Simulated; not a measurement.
Values are calculated unless marked as measured or tabulated.
Question: The protactinium ion Pa51+, 40 electrons, occupied as [Kr] 4d4. Level of theory: Dirac Kohn-Sham, LB94 model potential, spin-unpolarised, spherical densities, finite nucleus; open shells fill j = l - 1/2 first; Fermi nuclear charge, rms radius 5.6995 fm (a radial shooting solver on a logarithmic mesh with Libxc functionals). Some entries of the table are withheld. Estimate them.

| orbital | occ. | eigenvalue (Ry) | <r> (bohr) | r(max) (bohr) |
|---|---|---|---|---|
| 1s1/2 | 2 | -8497.785 | 0.01386 | 0.008284 |
| 2s1/2 | 2 | -1740.332 | 0.05738 | 0.04932 |
| 2p1/2 | 2 | -1687.342 | 0.04647 | 0.03524 |
| 2p3/2 | 4 | -1418.799 | 0.05655 | 0.04407 |
| 3s1/2 | 2 | (1) | 0.1480 | 0.1386 |
| 3p1/2 | 2 | -554.0720 | 0.1389 | 0.1282 |
| 3p3/2 | 4 | -490.9381 | 0.1561 | 0.1453 |
| 3d3/2 | 4 | -452.5641 | 0.1346 | 0.1117 |
| 3d5/2 | 6 | -439.5635 | 0.1397 | 0.1163 |
| 4s1/2 | 2 | -265.9300 | 0.3005 | 0.2958 |
| 4p1/2 | 2 | -255.2122 | 0.2955 | 0.2899 |
| 4p3/2 | 4 | -234.8000 | 0.3221 | 0.3180 |
| 4d3/2 | 4 | -218.0700 | 0.3088 | 0.3004 |
| 4d5/2 | 0 | -213.8701 | 0.3160 | 0.3080 |
| 5s1/2 | 0 | -153.2761 | 0.5145 | (2) |
| 5p1/2 | 0 | -148.1143 | 0.5145 | 0.5315 |
| 5p3/2 | 0 | -139.0943 | 0.5484 | 0.5697 |

Answer: 
(1) 3s1/2 eigenvalue (Ry): -578.1869
(2) 5s1/2 r(max) (bohr): 0.5311

The run behind this took 0.1 s on one thread (processor not recorded).
